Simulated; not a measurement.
Program: an electronic-structure code.

Input file:

```yaml
crystal:
  periodic: [false, false, false]
  atoms:
    - { symbol: B, position_ang: [0.04533, -0.262917, -0.095979] }
    - { symbol: Cl, position_ang: [-0.286968, 0.098686, 1.621747] }
    - { symbol: O, position_ang: [1.342703, -0.288385, -0.49937] }
    - { symbol: H, position_ang: [1.404961, -0.495564, -1.450439] }
    - { symbol: O, position_ang: [-0.973214, -0.50876, -0.974172] }
    - { symbol: H, position_ang: [-1.847019, -0.458177, -0.548638] }
    - { symbol: H, position_ang: [0.104309, 0.116518, 5.070451] }
magnetization:
  spin_polarized: true
  initial_magnetization: 1
basis:
  gaussian: { orbitals: def2-SVP }
hamiltonian:
  xc: pbe
neb:
  order_check: false
  images: 0
  f_tol: 0.05
  max_iterations: 8
  spring: { min: 2.0, max: 10.0 }
  final_atoms:
    - { symbol: B, position_ang: [0.20392573, -0.3184756, -0.792291] }
    - { symbol: Cl, position_ang: [-1.76847836, 0.3355472, 2.9170626] }
    - { symbol: O, position_ang: [1.19804406, -0.66856161, -1.6566659] }
    - { symbol: H, position_ang: [0.91969663, -0.54780459, -2.58038552] }
    - { symbol: O, position_ang: [0.39132807, -0.41413731, 0.5464741] }
    - { symbol: H, position_ang: [-0.39683706, -0.13292181, 1.05524445] }
    - { symbol: H, position_ang: [-0.75757706, -0.0522453, 3.63416126] }
  initial_path:
    images:
      - { positions_ang: [[0.04533, -0.262917, -0.095979], [-0.286968, 0.098686, 1.621747], [1.342703, -0.288385, -0.49937], [1.404961, -0.495564, -1.450439], [-0.973214, -0.50876, -0.974172], [-1.847019, -0.458177, -0.548638], [0.104309, 0.116518, 5.070451]] }
      - { positions_ang: [[0.02973631, -0.17534464, -0.06405609], [-0.1931735, 0.0664502, 1.78442618], [1.3021279, -0.1888832, -0.56718932], [1.44653364, -0.64343852, -1.25234049], [-1.05584857, -0.34316535, -0.88531105], [-1.8058611, -0.59313043, -0.53215672], [0.06658734, 0.07891294, 4.64022748]] }
      - { positions_ang: [[0.01414261, -0.08777229, -0.03213318], [-0.09937901, 0.0342144, 1.94710537], [1.26155279, -0.0893814, -0.63500864], [1.48810627, -0.79131303, -1.05424197], [-1.13848314, -0.17757069, -0.79645009], [-1.76470321, -0.72808387, -0.51567545], [0.02886568, 0.04130789, 4.21000397]] }
      - { positions_ang: [[-0.00145108, -0.00019993, -0.00021028], [-0.00558451, 0.0019786, 2.10978455], [1.22097769, 0.01012039, -0.70282796], [1.52967891, -0.93918755, -0.85614346], [-1.22111771, -0.01197604, -0.70758914], [-1.72354531, -0.8630373, -0.49919417], [-0.00885598, 0.00370283, 3.77978045]] }
      - { positions_ang: [[0.06700785, -0.10629182, -0.26423719], [-0.59321579, 0.11316813, 2.37887723], [1.21333314, -0.21610694, -1.02077394], [1.32635148, -0.80872656, -1.43089081], [-0.68363578, -0.1460298, -0.28956806], [-1.28130923, -0.61966547, 0.01895204], [-0.25842968, -0.01494655, 3.73124072]] }
      - { positions_ang: [[0.13546679, -0.21238371, -0.52826409], [-1.18084708, 0.22435767, 2.64796992], [1.2056886, -0.44233427, -1.33871992], [1.12302406, -0.67826557, -2.00563816], [-0.14615386, -0.28008355, 0.12845302], [-0.83907314, -0.37629364, 0.53709825], [-0.50800337, -0.03359592, 3.68270099]] }
      - { positions_ang: [[0.20392573, -0.3184756, -0.792291], [-1.76847836, 0.3355472, 2.9170626], [1.19804406, -0.66856161, -1.6566659], [0.91969663, -0.54780459, -2.58038552], [0.39132807, -0.41413731, 0.5464741], [-0.39683706, -0.13292181, 1.05524445], [-0.75757706, -0.0522453, 3.63416126]] }
```

Command:

```bash
$ dft run input.yaml --threads 2 --pin off --max-ram 3072MiB --backend cpu --events-out ev --progress --plain --runs-dir out
```

Task: What happens when this is run?

Result: The input was rejected before any iteration.

```
Error: 2 input errors — fix all and re-run
  1. invalid value for `neb.images`: must be ≥ 1; got 0
  2. invalid value for `neb.initial_path`: its number of entries is 7 where neb.images is 0 — a listed band holds both endpoints and every movable image in path order, neb.images + 2 = 2 entries, and is never re-spaced: set neb.images to 5, or list 2 entries
```

The PBE/def2-SVP path search behind this (7 atoms in its input) lasted 0.03 s of wall time on 2 threads of Arm Neoverse V1. The host was shared with other jobs. The program was a development build.
